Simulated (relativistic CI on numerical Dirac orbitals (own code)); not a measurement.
## One change at a time: Mc CIV

Base calculation: Dirac-Coulomb-Breit CI, KLI orbitals optimised for each configuration, model QED (radiative potential, 1s self-energy scaled to tabulated hydrogen-like ionisation energies up to Z = 110 and extrapolated), unscaled Slater integrals.

CI space (outside the closed core [Ne]): 3s2, 3s 3p, 3p2, 3s 3d, 3d2, 3p 3d, 3p 4s, 3s 4s, 3d 4s, 3s 4p, 3s 4d, 3s 4f, 3s 5s, 3s 5p, 4s2, 3s 5d, 3s 5f, 3s 5g, 3s 6s, 3s 6p, 3s 6d. Levels of other configurations are missing.

The lowest level and the first level of each name with at least 55 % of one term (blank where a level has no safe partner in the second run):

```tsv
Level	Base (eV)	Shift (eV)
3s2 1S_0	0.00	0.00
3s 3p 3P°_0	268.04	+0.28
3s 3p 3P°_1	298.45	+0.90
3p2 3P_0	642.50	+0.12
3s 3p 3P°_2	3835.68	-0.13
3s 3p 1P°_1	3900.21	+2.14
3p2 3P_1	4177.74	-0.18
3s 3d 3D_1	4207.34	
3p 3d 3F°_2	4490.52	
3s 3d 3D_3	4830.65	
3s 3d 1D_2	4861.32	
3p2 3P_2	7756.98	-0.42
3p2 1S_0	7792.98	+2.65
3p 3d 3P°_0	8108.31
```

At this charge energies of transitions that change n are usually good to better than 1 %, and those within a shell (Δn = 0) to a few per cent.

(1) One thing was changed in a second run, which moved the levels as shown. Which?
A. P86 correlation estimate
B. QED terms removed
C. Breit term removed
D. only the first 3 configurations
E. configuration mixing switched off

Results:

(1) D. Only the first 3 configurations. With fewer configurations the levels that remain lose their mixing partners.

LS names give the leading component of a level, which can be under half, so a name can repeat, a term be missing and a line seem to break the LS rules.

Of two timed runs behind this, the shorter took 0.08 s of wall time and the longer 1.5 s, on one thread (processor not recorded).
